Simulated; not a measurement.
Reactions of `C[SiH2]N[SiH2]Cl`.

Isolated molecules relaxed with PBE0-D4/def2-TZVP; ΔE leaves out vibrations. CCSD(T)/CBS adds triple-zeta CCSD(T) − MP2 to the extrapolated MP2 energy (def2 sets, frozen cores). This one scheme is used for every species, atoms too. Functionals use def2-TZVPP. Open shells (•) are unrestricted, without spin–orbit coupling. Spin–orbit coupling would lower the free atoms: a little for C, Cl, Si. Each species was taken in one conformer, which may not be the lowest.

| reaction | MP2/CBS(def2) (kJ/mol) | CCSD/CBS(def2) (kJ/mol) | ωB97M-V (kJ/mol) |
| --- | --- | --- | --- |
| `C[SiH2]N[SiH2]Cl` → C• + Cl• + 8 H• + N• + 2 Si• | 4503 | 4422 | 4485 |
| `C[SiH2]N[SiH2]Cl` → `CN([SiH3])[SiH2]Cl` | 90 | 89 | 89 |
| `C[SiH2]N[SiH2]Cl` + H₂O → `O[SiH2]N[SiH2]Cl` + CH₄ | -108 | -108 | -109 |
| `C[SiH2]N[SiH2]Cl` + `O[SiH](F)[SiH3]` → `C[SiH2][SiH](O)F` + `[SiH3]N[SiH2]Cl` | 8 | 8 | 9 |
| `C[SiH2]N[SiH2]Cl` + H₂ → `C[SiH2]N[SiH3]` + HCl | 105 | 91 | 96 |
| `C[SiH2]N[SiH2]Cl` + SiH₄ → `[SiH3][SiH2]N[SiH2]Cl` + CH₄ | 8 | 5 | 8 |
| `C[SiH2]N[SiH2]Cl` → `NC([SiH3])[SiH2]Cl` | 226 | 223 | 216 |
| `C[SiH2]N[SiH2]Cl` → `N[SiH2]C[SiH2]Cl` | 64 | 65 | 63 |
| `C[SiH2]N[SiH2]Cl` + H₂O → `C[SiH2]N[SiH2]O` + HCl | 11 | 6 | 5 |

(1) Give the CCSD(T)/CBS values in the same order. (Best estimate.)

Largest T1 diagnostic: 0.013, for `O[SiH](F)[SiH3]`.

Answers

(1) The program gave: 4473, 88, -107, 8, 95, 3, 219, 64, 7 kJ/mol.

Wall times of runs on species here (2 to 14 atoms): PBE0-D4/def2-TZVPP single point (16 runs), 0.05 to 8 s each on 2 to 4 threads, plus one NVIDIA H100 GPU for one of the runs; PBE0-D4/def2-TZVP vibrational analysis (12 runs), 0.15 s to 6.3 min each on 2 to 4 threads. They ran on various AMD EPYC, Arm Neoverse and Intel Xeon processors (where recorded). Some hosts and some GPUs were shared, so the times are rough. The program was a development build.
